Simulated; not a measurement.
Values are calculated unless marked as measured or tabulated.
Species: Ti. Configuration: [Ar] 3d2 4s2 (the NIST ground configuration). Level of theory: scalar-relativistic Kohn-Sham, r2SCAN, spin-unpolarised, spherical densities, finite nucleus; meta-GGA in the generalised Kohn-Sham scheme; Fermi nuclear charge, rms radius 3.5921 fm (a radial shooting solver on a logarithmic mesh with Libxc functionals).

Radial electron density D(r) = 4 pi r^2 rho(r):

```
   r/bohr * D(r) (the largest magnitude, 27.4, reaches the edge; | marks zero)
 0.003432 | *
 0.004505 |  *
 0.005913 |    *
 0.007761 |       *
  0.01011 |           *
  0.01326 |                 *
  0.01741 |                         *
  0.02285 |                                  *
     0.03 |                                            *
  0.03937 |                                                  *
  0.05168 |                                                   *
  0.06784 |                                               *
  0.08904 |                                        *
   0.1169 |                                       *
   0.1534 |                                             *
   0.1998 |                                                      *
   0.2622 |                                                     *
   0.3442 |                                      *
   0.4517 |                    *
   0.5929 |               *
   0.7783 |                   *
    1.022 |                  *
    1.341 |           *
     1.76 |    *
     2.31 |  *
    3.008 | *
    3.948 |*
    5.183 *
    6.803 *
    8.929 *
    11.72 *
```

D(r) has 3 maxima, at r = 0.0481, 0.227, 0.871 bohr, and minima at 0.109, 0.570 bohr, inside which lie 2.13, 10.44 electrons.

The run behind this needed 0.06 s on one thread (processor not recorded).
